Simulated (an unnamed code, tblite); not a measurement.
Isomers of Nb3C3 (doublet), found by a short tight-binding search and relaxed with PBE0-D4/def2-SVP in the unnamed code.

In the def2 sets Nb takes a core potential; there is no spin–orbit coupling. The xTB rows come from tblite.

Run but left out: HF/STO-3G, HF/def2-TZVP, MP2/def2-TZVP (A: ⟨S²⟩ 3.51 to 4.13, where a pure state has 0.75); HF/def2-SVP, MP2/def2-SVP, CCSD/def2-SVP, CCSD(T)/def2-SVP (flagged by the program: large difference).

A further structure is left out (at the level of its geometry, ⟨S²⟩ 1.57, where a pure state has 0.75); at PBE0-D4/def2-TZVP its energy lies 1.42 eV above the lowest shown. A further structure is left out (at the level of its geometry, ⟨S²⟩ 1.09, where a pure state has 0.75); at PBE0-D4/def2-TZVP its energy lies 2.87 eV above the lowest shown. A further structure is left out (at the level of its geometry, ⟨S²⟩ 1.15, where a pure state has 0.75); at PBE0-D4/def2-TZVP its energy lies 2.78 eV above the lowest shown.

A: At r2SCAN-D4/def2-TZVP, PBE0-D4/def2-SVP, PBE0-D4/def2-TZVP the charge 0 doublet is spin-contaminated (final ⟨S²⟩ up to 0.91, 0.75 for a pure state).

Other spin states weren't relaxed.

A:

```xyz
6

Nb   -1.3343    0.6280   -0.2303
Nb    0.6373    0.2730    1.2527
Nb   -0.7719   -1.8276    0.1426
C    -0.0854    1.4900   -1.5804
C     0.8495   -1.6082    1.0568
C     0.7048    1.0449   -0.6414
```

B:

Cartesian coordinates in Å:
```
Nb -1.1954 0.7467 0.2897
Nb 0.7123 0.0226 1.6166
Nb 1.0307 1.3494 -0.4882
C -0.0784 0.0756 -1.5301
C -0.0566 -0.8800 -0.5632
C -0.4126 -1.3142 0.6752
```

Task: Estimate their order by electronic energy at ωB97X-V/def2-TZVP, counted from the lowest.

Result: B (0.00) < A (0.14), in eV.

Task: Do the other levels pick the same lowest one?

Result: Not GFN2-xTB. Energies above each level's lowest (eV):

```tsv
level	A	B
GFN1-xTB	1.95	0.00
GFN2-xTB	0.00	0.25
LDA (SPW92)/def2-TZVP	0.93	0.00
PBE-D4/def2-SVP	0.51	0.00
PBE-D4/def2-TZVP	0.51	0.00
r2SCAN-D4/def2-TZVP	0.39	0.00
B97M-V/def2-TZVP	0.46	0.00
PBE0-D4/def2-SVP	0.43	0.00
PBE0-D4/def2-TZVP	0.44	0.00
ωB97X-V/def2-TZVP	0.14	0.00
```
Point groups (tolerance 0.1 Å): A not assigned, B Cs. Lower isomers may exist.

Run times (inputs of 6 atoms), wall time on Arm Neoverse V2. For example: PBE-D4/def2-TZVP single point in the unnamed code (2 runs), 8 to 8.5 s each on 4 threads; r2SCAN-D4/def2-TZVP single point in the unnamed code (2 runs), 19 to 44 s each on 4 threads; wB97X-V/def2-TZVP single point in the unnamed code (2 runs), 91 to 95 s each on 4 threads. The times give a sense of scale, and aren't a controlled comparison. The hosts were shared, and the unnamed code was a development build.
